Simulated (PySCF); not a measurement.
Someone meant to run CASSCF(6,7)/STO-3G run with PySCF on C$_{4}$H$_{6}$Cl$_{2}$Si (SMILES C=C[Si](Cl)(Cl)C=C), singlet, at a GFN2-xTB geometry.

PySCF was given this input:
```python
from pyscf import gto, scf, mcscf
import numpy

mol = gto.M(
    atom='''
C    -1.777418    1.998377    0.659700
C    -1.182345    1.340552   -0.323969
Si    0.008404   -0.105288   -0.091968
Cl    1.332365   -0.073163   -1.636966
Cl   -1.026209   -1.855867   -0.164366
C     0.944313   -0.055326    1.546160
C     1.339232    1.051604    2.157403
H    -2.458585    2.814320    0.475024
H    -1.609431    1.748307    1.694478
H    -1.392411    1.642163   -1.343857
H     1.175374   -1.007807    2.009000
H     1.139561    2.028899    1.749407
H     1.880504    1.030420    3.090387
''',
    basis='sto-3g',
    charge=0,
    spin=0,
    verbose=4,
)

mf = scf.RHF(mol)
mf.kernel()
mc = mcscf.CASSCF(mf, 7, 6)
mc.fix_spin_(ss=0.0)
mc.max_cycle_macro = 1
mc.kernel()
occ = numpy.linalg.eigvalsh(mc.fcisolver.make_rdm1(mc.ci, mc.ncas, mc.nelecas))[::-1]
ss = mc.fcisolver.spin_square(mc.ci, mc.ncas, mc.nelecas)[0]
print('natural occupations', occ.round(4), ' <S^2>', round(ss, 4))
```

It wrote (shortened):

```
max_cycle_macro = 1
max_cycle_micro = 4
conv_tol = 1e-07
conv_tol_grad = None
orbital rotation max_stepsize = 0.02
orbital rotation threshold for CI restart = 0.01
augmented hessian ah_max_cycle = 30
augmented hessian ah_conv_tol = 1e-12
augmented hessian ah_linear dependence = 1e-14
augmented hessian ah_level shift = 1e-08
augmented hessian ah_start_tol = 2.5
augmented hessian ah_start_cycle = 3
augmented hessian ah_grad_trust_region = 3
kf_trust_region = 3
kf_interval = 4
ci_response_space = 4
ci_grad_trust_region = 3
with_dep4 0
natorb = False
canonicalization = True
sorting_mo_energy = False
ao2mo_level = 2
internal_rotation = False
******** <class 'pyscf.fci.addons.SpinPenaltyFCISolver'> ********
max. cycles = 50
conv_tol = 1e-08
davidson only = True
linear dependence = 1e-12
level shift = 0.001
max iter space = 12
nroots = 1
pspace_size = 400
spin = None
CASCI E = -1347.99145677751  S^2 = 0.0000000
Set conv_tol_grad to 0.000316228
macro iter   1 ( 21 JK    4 micro), CASSCF E = -1348.01072507278  dE = -1.92682953e-02  S^2 = 0.0000000
               |grad[o]|= 0.04  |grad[c]|=0.0488  |ddm|=0.0503  |maxRot[o]|=0.205
1-step CASSCF not converged,   1 macro ( 21 JK   4 micro) steps
CASSCF canonicalization
Density matrix diagonal elements [1.9957823  1.88507895 1.88600625 0.09729215 0.09071069 0.02676316
 0.0183665 ]
CASSCF energy = -1348.01072507278
CASCI E = -1348.01072507278  E(CI) = -6.09492396350811  S^2 = 0.0000000
natural occupations [1.9968e+00 1.8854e+00 1.8849e+00 1.1510e-01 1.1450e-01 2.9000e-03
 3.0000e-04]  <S^2> 0.0
```

### Question
Find the mistake and give the fix.

### Answer
max_cycle_macro is too small. The run doesn't converge: `1-step CASSCF not converged,   1 macro ( 21 JK   4 micro) steps`. Mend: leave the default.
```diff
 mc.fix_spin_(ss=0.0)
-mc.max_cycle_macro = 1
 mc.kernel()
```
The mended run converges to -1348.02972 Eh.
